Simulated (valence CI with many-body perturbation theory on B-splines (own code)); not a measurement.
## Ac40+: magnetic and hyperfine properties of the levels

Calculated by configuration interaction combined with many-body perturbation theory (CI+MBPT): three valence electrons over a frozen Dirac-Fock core [Kr] 4d10, radial functions for each j: 8 s, 8 p, 9 d, 9 f, 6 g, 3 h, 2 i, with the one-electron correlation potential Σ1 (screened to all orders), the two-electron term Σ2, the three-electron term Σ3, Breit, model QED; selected single and double excitations, second order for the rest (own B-spline code, finite nucleus).

No measured spectrum was set against this ion. As an estimate, large intervals hold to a few tenths of a per cent, small ones and those within an open d or f shell to about a per cent. Core correlation moves these levels by up to 7200 cm⁻¹, and in measured spectra 5 to 20 % of such shifts remained as error; rates that hang on mixing are uncertain with them. Only levels of the ground parity were solved; by the run's estimate the other parity begins above the list, which can be wrong where configurations are misplaced.

A/g_I is the dipole constant over the nuclear g factor μ/I (μ in nuclear magnetons, uniformly magnetised nucleus), B/Q the quadrupole constant per barn. Both hold the static response of the core; the bare values leave it out. Large factors of s and p1/2 electrons are usually good to 5 to 10 %; those of open d and f shells near neutrality can be off by tens of per cent, and small factors of p3/2, d and f electrons come from cancelling terms and can be off by a factor of two or in sign, in half-filled shells by more. B is blank for J = 1/2, where it vanishes, and for nearly pure S terms. Energies count from the lowest level.

Levels are named by their leading jj configuration (3d3/2^4 stands for four electrons in 3d with j = 3/2), which in mixed levels can hold well under half, so a name can repeat and another be missing. Letters in brackets count levels of one name in rising energy.

```tsv
Level	E (cm⁻¹)	g	A/g_I (MHz)	A/g_I bare	B/Q (MHz/b)	B/Q bare
(4f5/2^3) J=9/2	0	0.796	10900	10600	1870	1730
(4f5/2^3) J=3/2	53485	0.763	11200	10800	-967	-888
(4f5/2^2 4f7/2) J=11/2 [a]	82119	0.973	8060	8160	3810	3450
(4f5/2^3) J=5/2	85791	0.782	10800	10500	1750	1620
(4f5/2^2 4f7/2) J=9/2 [a]	112430	1.000	8040	8240	-3830	-3520
(4f5/2^2 4f7/2) J=13/2	125140	1.030	7540	7800	9730	8840
(4f5/2^2 4f7/2) J=5/2 [a]	130870	0.969	7810	7870	-7490	-6870
(4f5/2^2 4f7/2) J=3/2 [a]	132610	1.336	2950	3910	-3570	-3330
(4f5/2^2 4f7/2) J=7/2 [a]	133910	1.003	7870	8070	-8290	-7600
(4f5/2^2 4f7/2) J=15/2	151930	1.057	7370	7720	16900	15300
(4f5/2^2 4f7/2) J=7/2 [b]	155520	1.058	6480	6750	4300	3880
(4f5/2^2 4f7/2) J=1/2	174670	0.272	22500	21400		
(4f5/2^2 4f7/2) J=11/2 [b]	175730	1.058	6930	7250	6150	5480
(4f5/2^2 4f7/2) J=3/2 [b]	175800	1.067	7280	7660	2520	2360
(4f5/2^2 4f7/2) J=5/2 [b]	176750	1.122	6360	6860	7130	6560
(4f5/2^2 4f7/2) J=9/2 [b]	186420	1.118	6000	6450	5990	5390
(4f5/2 4f7/2^2) J=13/2 [a]	192760	1.015	6960	7110	10300	9420
(4f5/2 4f7/2^2) J=9/2 [a]	217280	1.071	6780	7120	-5000	-4540
(4f5/2 4f7/2^2) J=15/2	221990	1.067	6510	6810	15700	14200
(4f5/2 4f7/2^2) J=7/2 [a]	222870	1.060	6220	6470	-7340	-6720
(4f5/2 4f7/2^2) J=11/2 [a]	226460	1.070	6130	6410	2800	2480
(4f5/2 4f7/2^2) J=3/2 [a]	233750	1.246	2610	3190	-1280	-1130
(4f5/2 4f7/2^2) J=5/2 [a]	248480	1.177	4710	5240	-8350	-7650
(4f5/2 4f7/2^2) J=9/2 [b]	255000	1.054	6120	6330	6500	5930
(4f5/2 4f7/2^2) J=7/2 [b]	256690	1.328	3220	4180	13800	12600
(4f5/2 4f7/2^2) J=11/2 [b]	261140	1.109	6190	6630	2050	1830
(4f5/2 4f7/2^2) J=1/2	262970	0.380	18500	17400		
(4f5/2 4f7/2^2) J=13/2 [b]	270100	1.056	6860	7160	10100	9230
(4f5/2 4f7/2^2) J=17/2	276640	1.053	6740	7020	27200	24800
(4f5/2 4f7/2^2) J=3/2 [b]	277600	1.007	7620	7800	7070	6410
(4f5/2 4f7/2^2) J=5/2 [b]	289710	0.997	8390	8620	-428	-342
(4f7/2^3) J=15/2	310180	1.067	5790	6020	14800	13500
(4f7/2^3) J=9/2	312020	1.122	5660	6080	-1850	-1680
(4f5/2 4f7/2^2) J=7/2 [c]	324260	1.038	5160	5210	20800	19000
(4f5/2 4f7/2^2) J=7/2 [d]	335220	1.084	7020	7450	4490	4090
(4f5/2 4f7/2^2) J=9/2 [c]	342450	1.074	6400	6720	2280	2140
(4f7/2^3) J=3/2	349680	1.082	5580	5840	-8590	-7800
(4f7/2^3) J=11/2	350340	1.104	5510	5850	2970	2720
(4f7/2^3) J=5/2	368130	1.116	6440	6920	12900	11700
(4f5/2 4f7/2^2) J=5/2 [c]	449880	0.884	8910	8760	18700	17000
```

**Question.** Take the isotope of mass number 227, with I = 3/2, μ = 1.1 μN and Q = 1.74 b. What is the hyperfine structure of (4f5/2^3) J=9/2?

**Answer.** From the table A = 7960 MHz, B = 3260 MHz. Shifts from the centre of gravity in MHz: F = 3: -64200, F = 4: -34500, F = 5: 4610, F = 6: 54500.

The run behind this took 1.8 min (wall time) on one thread of Arm Neoverse V1. The host was shared, so the time is rough.
